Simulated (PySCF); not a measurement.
Compound: C₂H₈SSi.
SMILES with atom numbers: `[CH3:1][S:2][CH2:3][SiH3:4]` (hydrogens: H5, H6, H7 on C1; H8, H9 on C3; H10, H11, H12 on Si4)

A GFN2-xTB structure was refined with PBE0-D3(BJ)/def2-SVP geometry optimisation, gas phase in PySCF. Its GFN2-xTB values:

| coordinate | GFN2-xTB |
| --- | --- |
| C1–S2 | 1.817 Å |
| C1–H5 | 1.087 Å |
| S2–C3 | 1.819 Å |
| C3–Si4 | 1.906 Å |
| C3–H8 | 1.090 Å |
| Si4–H10 | 1.461 Å |
| Si4–H11 | 1.461 Å |
| C1–S2–C3 | 99.1° |
| S2–C1–H5 | 109.5° |
| S2–C3–H8 | 107.5° |
| S2–C3–H9 | 107.5° |
| C3–Si4–H10 | 108.9° |
| Si4–C3–H8 | 111.3° |
| Si4–C3–H9 | 111.3° |
| H10–Si4–H11 | 111.1° |

Question: How do these coordinates change at the PBE0-D3(BJ)/def2-SVP level?

Answer: 
| coordinate | PBE0-D3(BJ)/def2-SVP (Å or °) | change |
| --- | --- | --- |
| Si4–H11 | 1.493 | +0.032 |
| Si4–H10 | 1.493 | +0.032 |
| C3–H8 | 1.104 | +0.014 |
| C3–Si4 | 1.892 | -0.014 |
| C1–S2 | 1.803 | -0.014 |
| C1–H5 | 1.101 | +0.014 |
| S2–C3 | 1.806 | -0.013 |
| S2–C3–H9 | 110.6 | +3.1 |
| Si4–C3–H8 | 108.4 | -2.9 |
| S2–C3–H8 | 110.5 | +3.0 |
| Si4–C3–H9 | 108.5 | -2.8 |
| S2–C1–H5 | 111.4 | +1.9 |
| H10–Si4–H11 | 109.2 | -1.9 |
| C3–Si4–H10 | 110.3 | +1.4 |
| C1–S2–C3 | 100.3 | +1.2 |

The energy falls by 1.7 kcal/mol over 4 energy and gradient evaluations, the largest force component goes from 0.0178 to 3.6e-04 Eh/bohr, and the atoms move by 0.041 Å rms after alignment. Among the bonds, Si4–H10 and Si4–H11 change most and about equally (+0.032 Å). Bonds longer at the end by more than 0.005 Å: 8 of 11; shorter: 3. Rotational constants go from 14673, 1883, 1739 to 14866, 1880, 1741 MHz.

The run used 104 basis functions and 25 SCF cycles in all.

PBE0-D3(BJ)/def2-SVP frequencies: not computed here. The numbers are those of one conformer.

Conformer computed: `[CH3:1][S:2][CH2:3][SiH3:4]`: C1–S2–C3–Si4 179°.

Timing: the PBE0-D3(BJ)/def2-SVP geometry optimisation behind this (12 atoms in its input) needed 14 s of wall time on one thread of Intel Xeon Platinum 8488C, with a peak memory of 0.46 GiB. The host was shared with other jobs.
